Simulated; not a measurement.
Nudged elastic band run: BFH4O2

Input:

```yaml
crystal:
  periodic: [false, false, false]
  atoms:
    - { symbol: B, position_ang: [-0.148836, -0.667381, -0.129404] }
    - { symbol: O, position_ang: [0.021122, -0.348414, 1.18013] }
    - { symbol: H, position_ang: [-0.809371, -0.212947, 1.650854] }
    - { symbol: O, position_ang: [0.899664, -0.90474, -0.93961] }
    - { symbol: H, position_ang: [1.746999, -0.826008, -0.486382] }
    - { symbol: F, position_ang: [-1.374331, -0.750885, -0.642268] }
    - { symbol: H, position_ang: [0.212923, 2.900042, 1.419396] }
    - { symbol: H, position_ang: [0.26243, 2.139233, 1.367984] }
basis:
  gaussian: { orbitals: def2-SVP }
hamiltonian:
  xc: cam_b3lyp
  dispersion: d4
neb:
  order_check: false
  images: 5
  f_tol: 0.5
  max_iterations: 60
  final_atoms:
    - { symbol: B, position_ang: [0.04744116, 0.35835947, -0.3717913] }
    - { symbol: O, position_ang: [0.0456711, 0.11810065, 1.8291885] }
    - { symbol: H, position_ang: [-0.90512615, 0.00609057, 1.96663929] }
    - { symbol: O, position_ang: [1.25384163, -0.14538895, -0.70302267] }
    - { symbol: H, position_ang: [1.24933272, -1.1091616, -0.75803192] }
    - { symbol: F, position_ang: [-1.04658359, -0.42604854, -0.43857429] }
    - { symbol: H, position_ang: [-0.09513203, 1.55416816, -0.32943737] }
    - { symbol: H, position_ang: [0.26115515, 0.97278024, 2.22572975] }
  initial_path:
    images:
      - { positions_ang: [[-0.148836, -0.667381, -0.129404], [0.021122, -0.348414, 1.18013], [-0.809371, -0.212947, 1.650854], [0.899664, -0.90474, -0.93961], [1.746999, -0.826008, -0.486382], [-1.374331, -0.750885, -0.642268], [0.212923, 2.900042, 1.419396], [0.26243, 2.139233, 1.367984]] }
      - { positions_ang: [[-0.10033189, -0.45840938, -0.0799855], [0.02019869, -0.19066963, 1.37706637], [-0.83411405, -0.18633864, 1.81558701], [1.00274895, -0.63448538, -0.85950048], [1.6706046, -0.90168765, -0.58033046], [-1.3010168, -0.53870167, -0.63581876], [0.15956886, 2.40350453, 1.06399936], [0.19294164, 1.83568781, 1.31968246]] }
      - { positions_ang: [[-0.05182779, -0.24943776, -0.03056699], [0.01927538, -0.03292525, 1.57400274], [-0.85885711, -0.15973028, 1.98032001], [1.1058339, -0.36423077, -0.77939097], [1.59421021, -0.97736729, -0.67427892], [-1.2277026, -0.32651833, -0.62936951], [0.10621473, 1.90696706, 0.70860272], [0.12345328, 1.53214262, 1.27138093]] }
      - { positions_ang: [[-0.00332368, -0.04046613, 0.01885151], [0.01835207, 0.12481912, 1.77093911], [-0.88360016, -0.13312191, 2.14505302], [1.20891884, -0.09397615, -0.69928145], [1.51781581, -1.05304694, -0.76822738], [-1.1543884, -0.114335, -0.62292027], [0.05286059, 1.41042959, 0.35320608], [0.05396492, 1.22859743, 1.22307939]] }
      - { positions_ang: [[0.01359793, 0.09247573, -0.11136276], [0.02745841, 0.12257963, 1.79035557], [-0.89077549, -0.08671775, 2.08558177], [1.22389311, -0.11111375, -0.70052852], [1.42832145, -1.07175183, -0.7648289], [-1.11845346, -0.21823951, -0.56147161], [0.00352972, 1.45834244, 0.12565826], [0.12302833, 1.14332503, 1.55729618]] }
      - { positions_ang: [[0.03051955, 0.2254176, -0.24157703], [0.03656476, 0.12034014, 1.80977204], [-0.89795082, -0.04031359, 2.02611053], [1.23886737, -0.12825135, -0.7017756], [1.33882708, -1.09045672, -0.76143041], [-1.08251853, -0.32214403, -0.50002295], [-0.04580116, 1.5062553, -0.10188955], [0.19209174, 1.05805263, 1.89151297]] }
      - { positions_ang: [[0.04744116, 0.35835947, -0.3717913], [0.0456711, 0.11810065, 1.8291885], [-0.90512615, 0.00609057, 1.96663929], [1.25384163, -0.14538895, -0.70302267], [1.24933272, -1.1091616, -0.75803192], [-1.04658359, -0.42604854, -0.43857429], [-0.09513203, 1.55416816, -0.32943737], [0.26115515, 0.97278024, 2.22572975]] }
```

Command:

```bash
$ dft run input.yaml --threads 2 --pin off --max-ram 3072MiB --backend cpu --events-out ev --progress --plain --runs-dir out
```

Output, in part (warnings, iteration lines, the closing report on the highest movable image, with atoms numbered from 0):

```
NEB end point (image 0): max|allowed force component| = 2.773e-2 eV/Å (the criterion of neb.relax_end_points is 1.000e-1)
NEB end point (image 6): max|allowed force component| = 2.079e-2 eV/Å (the criterion of neb.relax_end_points is 1.000e-1)
NEB iter   1: max|band force component| = 1.860e1 eV/Å  barrier→ = 3.7610 eV  barrier← = 2.7443 eV  Δτ_max = 0.2000 Å  (182 SCF iters)
NEB iter   2: max|band force component| = 2.946e0 eV/Å  barrier→ = 2.6074 eV  barrier← = 1.5906 eV  Δτ_max = 0.2000 Å  (177 SCF iters)
NEB iter   3: max|band force component| = 2.316e0 eV/Å  barrier→ = 2.0785 eV  barrier← = 1.0617 eV  Δτ_max = 0.1000 Å  (147 SCF iters)
NEB iter   4: max|band force component| = 2.214e0 eV/Å  barrier→ = 2.1096 eV  barrier← = 1.0928 eV  Δτ_max = 0.0995 Å  (143 SCF iters)
NEB iter   5: max|band force component| = 1.707e0 eV/Å  barrier→ = 2.0416 eV  barrier← = 1.0249 eV  Δτ_max = 0.0989 Å  (146 SCF iters)
NEB iter   6: max|band force component| = 1.411e0 eV/Å  barrier→ = 1.9558 eV  barrier← = 0.9390 eV  Δτ_max = 0.1001 Å  (147 SCF iters)
NEB iter   7: max|band force component| = 1.561e0 eV/Å  barrier→ = 1.7536 eV  barrier← = 0.7368 eV  Δτ_max = 0.0502 Å  (148 SCF iters)
NEB iter   8: max|band force component| = 1.056e0 eV/Å  barrier→ = 1.6092 eV  barrier← = 0.5924 eV  Δτ_max = 0.0503 Å  (146 SCF iters)
NEB iter   9: max|band force component| = 5.176e-1 eV/Å  barrier→ = 1.4972 eV  barrier← = 0.4804 eV  Δτ_max = 0.1001 Å  (148 SCF iters)
NEB iter  10: max|band force component| = 5.643e-1 eV/Å  barrier→ = 1.3939 eV  barrier← = 0.3772 eV  CI = image 4  Δτ_max = 0.0993 Å  (142 SCF iters)
NEB iter  11: max|band force component| = 6.700e-1 eV/Å  barrier→ = 1.4275 eV  barrier← = 0.4107 eV  CI = image 4  Δτ_max = 0.0996 Å  (138 SCF iters)
NEB iter  12: max|band force component| = 2.304e0 eV/Å  barrier→ = 1.3789 eV  barrier← = 0.3622 eV  CI = image 3  Δτ_max = 0.2000 Å  (142 SCF iters)
NEB iter  13: max|band force component| = 2.516e0 eV/Å  barrier→ = 1.6805 eV  barrier← = 0.6638 eV  CI = image 3  Δτ_max = 0.2000 Å  (144 SCF iters)
NEB iter  14: max|band force component| = 1.532e0 eV/Å  barrier→ = 2.3380 eV  barrier← = 1.3212 eV  CI = image 3  Δτ_max = 0.1975 Å  (151 SCF iters)
NEB iter  15: max|band force component| = 2.185e0 eV/Å  barrier→ = 2.2569 eV  barrier← = 1.2401 eV  CI = image 3  Δτ_max = 0.0992 Å  (153 SCF iters)
NEB iter  16: max|band force component| = 8.086e-1 eV/Å  barrier→ = 2.2171 eV  barrier← = 1.2003 eV  CI = image 3  Δτ_max = 0.1942 Å  (148 SCF iters)
NEB iter  17: max|band force component| = 3.498e-1 eV/Å  barrier→ = 2.1933 eV  barrier← = 1.1766 eV  CI = image 3  Δτ_max = 0.0000 Å  (275 SCF iters)
Total energy: -7546.07059033 eV, -277.3129792842 hartree
Atom 0 at    -0.057076     0.158128    -0.008420 Å, force    -0.011604    -0.076724     0.050359 eV/Å
Atom 1 at     0.082520    -0.061665     1.546651 Å, force     0.055658     0.209303    -0.050052 eV/Å
Atom 2 at    -0.768497    -0.312583     1.939127 Å, force    -0.032159     0.031213    -0.057190 eV/Å
Atom 3 at     0.891244    -0.481667    -0.760620 Å, force     0.024057     0.065296     0.285464 eV/Å
Atom 4 at     1.690932    -0.633663    -0.242985 Å, force     0.014275    -0.048192    -0.177314 eV/Å
Atom 5 at    -1.342465     0.051121    -0.391308 Å, force    -0.103314    -0.072811    -0.024851 eV/Å
Atom 6 at     0.181614     1.509682     0.173005 Å, force     0.080543     0.252844     0.061262 eV/Å
Atom 7 at     0.132328     1.099547     1.165251 Å, force    -0.027456    -0.360929    -0.087678 eV/Å
Dipole moment:     0.133971     0.085747     0.641432 e Å
```

The forces met the threshold. The threshold of 0.5 eV/Å is loose, so the images may lie well off the minimum-energy path. The profile has 2 maxima (images 3, 5) with wells between them (image 4): this band takes more than one step, which may be the mechanism or a detour left from its start path. Neighbouring images differ by up to 2.0 eV, so the band resolves the path poorly. The order of the stationary point at the top wasn't checked. The orbitals stay closed-shell, which can raise the energy where a bond breaks towards radicals; this wasn't checked here.

Final band (atoms are numbered from 1 in the order of the input):

```tsv
image	path coordinate (Å)	energy (eV)	B1–O2 (Å)	H7–H8 (Å)	B1–H7 (Å)
0	0.00	0.00	1.36	0.76	3.91
1	1.00	0.01	1.36	0.76	3.24
2	2.00	0.16	1.36	0.76	2.28
3	3.00	2.19	1.58	1.07	1.38
4	4.22	1.05	2.10	2.35	1.22
5	5.45	1.18	2.01	2.37	1.20
6	6.66	1.02	2.21	2.64	1.21
```

Run time: 64 s on 2 threads of Intel(R) Xeon(R) 6975P-C (Granite Rapids), with other jobs on the host, peak memory 0.17 GiB.
